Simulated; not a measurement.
Results of a calculation; reference values are marked as such.
Species: the iridium ion Ir3+. Configuration: [Xe] 4f14 5d5 6p1 (not the ground configuration).

Level of theory: scalar-relativistic Kohn-Sham, MS2 meta-GGA, spin-polarised, spherical densities, finite nucleus; open shells are filled with parallel spins first (spin-orbit coupling, left out, can overturn this in heavy ions); meta-GGA in the generalised Kohn-Sham scheme; Fermi nuclear charge, rms radius 5.4032 fm (a radial shooting solver on a logarithmic mesh with Libxc functionals).

Energy parts (eV):
| part | energy |
|---|---|
| total | -484937.54 |
| kinetic | 538951.07 |
| electron-nucleus | -1200497.37 |
| Hartree | 185965.97 |
| exchange-correlation | -9357.22 |

Orbitals (lengths in bohr, moments of r in powers of bohr; r(max) is where P^2 peaks):
orbital,occ.,eigenvalue (eV),<r^2>,r(max),<r>,<r^4>
1s up,1,-76191.51,0.0004194,0.01082,0.01744,4.808e-07
1s down,1,-76191.49,0.0004194,0.01082,0.01744,4.808e-07
2s up,1,-13369.26,0.006411,0.06225,0.07357,0.00007113
2s down,1,-13368.99,0.006411,0.06225,0.07357,0.00007113
2p up,3,-11615.09,0.005363,0.05139,0.06624,0.00005703
2p down,3,-11614.84,0.005363,0.05139,0.06624,0.00005703
3s down,1,-3160.694,0.04139,0.1754,0.1903,0.002581
3s up,1,-3160.690,0.04140,0.1754,0.1903,0.002582
3p up,3,-2646.087,0.04240,0.1744,0.1912,0.002819
3p down,3,-2646.020,0.04240,0.1744,0.1912,0.002818
3d up,5,-2080.411,0.03518,0.1422,0.1733,0.002176
3d down,5,-2080.155,0.03518,0.1422,0.1733,0.002176
4s up,1,-706.5732,0.2018,0.3972,0.4230,0.05885
4s down,1,-706.0810,0.2019,0.3973,0.4231,0.05886
4p up,3,-537.4394,0.2302,0.4173,0.4501,0.07859
4p down,3,-537.0041,0.2302,0.4175,0.4501,0.07849
4d up,5,-329.5969,0.2645,0.4262,0.4783,0.1118
4d down,5,-329.1138,0.2641,0.4263,0.4780,0.1112
5s up,1,-136.3426,1.073,0.8925,0.9787,1.663
5s down,1,-133.0610,1.054,0.8873,0.9703,1.607
4f up,7,-99.4832,0.3521,0.3953,0.5360,0.2656
4f down,7,-98.7703,0.3460,0.3952,0.5324,0.2523
5p up,3,-92.8969,1.418,1.004,1.122,2.990
5p down,3,-88.8527,1.393,0.9953,1.112,2.894
5d up,5,-42.6494,2.574,1.253,1.497,10.80
5d down,0,-37.8984,2.584,1.237,1.497,11.06
6s up,0,-34.7911,5.996,2.119,2.320,51.19
6s down,0,-30.6665,6.170,2.138,2.352,54.66
6p up,1,-25.2296,8.671,2.538,2.788,107.7
5f up,0,-11.7923,15.07,3.062,3.614,372.7

The highest occupied level is 6p up at -25.230 eV. The configuration is held as typed, so some empty levels lie below it. The density falls to 0.001 e/bohr^3 at r = 3.90 bohr. Spin moment in Bohr magnetons: 6.

Run on one thread of a shared host, so times are rough (Arm Neoverse V2): 0.27 s of CPU time, 0.27 s wall, 13 iterations on 2259 mesh points.
